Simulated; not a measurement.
All-electron atom: Fr2+ in [Xe] 4f14 5d9.75 6s2 6p5 5f0.25 (fractional occupations, a model configuration).

All-electron calculation, scalar-relativistic Kohn-Sham, r2SCAN, spin-polarised, spherical densities, finite nucleus; open shells are filled with parallel spins first (spin-orbit coupling, left out, can overturn this in heavy ions); meta-GGA in the generalised Kohn-Sham scheme; Fermi nuclear charge, rms radius 5.6951 fm. Program: a radial shooting solver on a logarithmic mesh with Libxc functionals.

Energy parts (eV):
part                       energy
total                  -659868.54
kinetic                 759107.15
electron-nucleus      -1655436.02
Hartree                 248100.21
exchange-correlation    -11639.88

Orbitals (lengths in bohr, moments of r in powers of bohr):
| orbital | occ. | eigenvalue (eV) | <r> |
|---|---|---|---|
| 1s up | 1 | -101446.9 | 0.01480 |
| 1s down | 1 | -101446.8 | 0.01480 |
| 2s up | 1 | -18608.00 | 0.06221 |
| 2s down | 1 | -18607.93 | 0.06221 |
| 2p up | 3 | -15735.52 | 0.05719 |
| 2p down | 3 | -15735.45 | 0.05719 |
| 3s up | 1 | -4617.490 | 0.1604 |
| 3s down | 1 | -4617.455 | 0.1604 |
| 3p up | 3 | -3804.715 | 0.1634 |
| 3p down | 3 | -3804.670 | 0.1634 |
| 3d up | 5 | -3035.437 | 0.1484 |
| 3d down | 5 | -3035.371 | 0.1484 |
| 4s up | 1 | -1139.121 | 0.3501 |
| 4s down | 1 | -1139.031 | 0.3501 |
| 4p up | 3 | -872.0252 | 0.3747 |
| 4p down | 3 | -871.9461 | 0.3747 |
| 4d up | 5 | -580.7541 | 0.3912 |
| 4d down | 5 | -580.6605 | 0.3912 |
| 4f up | 7 | -265.1413 | 0.3972 |
| 4f down | 7 | -265.0279 | 0.3971 |
| 5s up | 1 | -243.6853 | 0.7514 |
| 5s down | 1 | -243.2886 | 0.7514 |
| 5p up | 3 | -164.8057 | 0.8472 |
| 5p down | 3 | -164.3860 | 0.8469 |
| 5d up | 5 | -76.7478 | 1.030 |
| 5d down | 4.75 | -76.2390 | 1.028 |
| 5f up | 0.25 | -7.0672 | 2.657 |
| 6s up | 1 | -45.9273 | 1.738 |
| 6s down | 1 | -44.8331 | 1.736 |
| 6p up | 3 | -28.3080 | 2.122 |
| 6p down | 2 | -27.1840 | 2.130 |

The highest occupied level is 5f up at -7.067 eV. The spin density at the nucleus is -8.033 e/bohr^3 (1s -1.153, 2s -0.422, 3s 0.845, 4s 2.574, 5s -2.403, 6s -7.474). Spin moment in Bohr magnetons: 1.5.

Run time: the run behind this took 0.24 s of wall time on one thread (processor not recorded).
